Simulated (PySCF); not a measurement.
The vertical singlet excitations below were computed for one of the candidates. Theory: TDDFT wB97X-D/def2-SVPD, vertical, gas phase, core orbitals frozen in the response in PySCF. Geometries: PBE0-D3(BJ)/def2-SVP, one conformer each.

```json
{"state": "S1", "E (eV)": "6.93", "f": "0.125", "main configurations (H = HOMO, L = LUMO)": "H→L (84%), H→L+1 (8%)"}
{"state": "S2", "E (eV)": "7.28", "f": "0.168", "main configurations (H = HOMO, L = LUMO)": "H→L+1 (76%), H→L (12%)"}
{"state": "S3", "E (eV)": "7.69", "f": "0.0002", "main configurations (H = HOMO, L = LUMO)": "H-2→L+3 (16%), H-1→L (13%), H-2→L+2 (11%)"}
{"state": "S4", "E (eV)": "7.97", "f": "0.0005", "main configurations (H = HOMO, L = LUMO)": "H-1→L (31%), H-3→L (15%), H-2→L+2 (11%)"}
{"state": "S5", "E (eV)": "8.02", "f": "0.0023", "main configurations (H = HOMO, L = LUMO)": "H-2→L+3 (21%), H-1→L+2 (14%), H-2→L (11%)"}
{"state": "S6", "E (eV)": "8.09", "f": "0.0027", "main configurations (H = HOMO, L = LUMO)": "H-3→L (22%), H-1→L+3 (20%), H-2→L+2 (12%)"}
```

Task: Which candidate is it? All have the formula C7H9N.
A. `C=C(/C=C\C#N)CC`
B. `N#C[C@@H]1CC=CCC1`
C. `NCc1ccccc1`

Result: B. Its S1, at 6.93 eV, is the highest among the candidates; the nearest of the others has S1 at 5.39 eV. S1 is HOMO→LUMO (84%), HOMO→LUMO+1 (8%). Löwdin shares by element: HOMO carbon 83% or more (atoms not listed hold the other 17%); LUMO carbon 61% or more (atoms not listed hold the other 39%). At the same level the other candidates give, for their lowest levels:
- `NCc1ccccc1`: 5.39 eV (f 0.001); 6.01 eV (f 0.072); 6.43 eV (f 0.093); 6.58 eV (f 0.053); 6.87 eV (f 0.000); T1 4.16 eV; HOMO -8.66, LUMO 1.36 eV
- `C=C(/C=C\C#N)CC`: 5.09 eV (f 0.604); 6.09 eV (f 0.003); 6.52 eV (f 0.000); 6.60 eV (f 0.007); 6.68 eV (f 0.004); T1 2.85 eV; HOMO -8.99, LUMO -0.42 eV
Triplets come from the Tamm–Dancoff approximation.

Time and hardware: 3 timed runs behind this (TDDFT wB97X-D/def2-SVPD; inputs of 17 atoms) needed 2.5 to 2.9 min of wall time each, on one thread (processor not recorded).
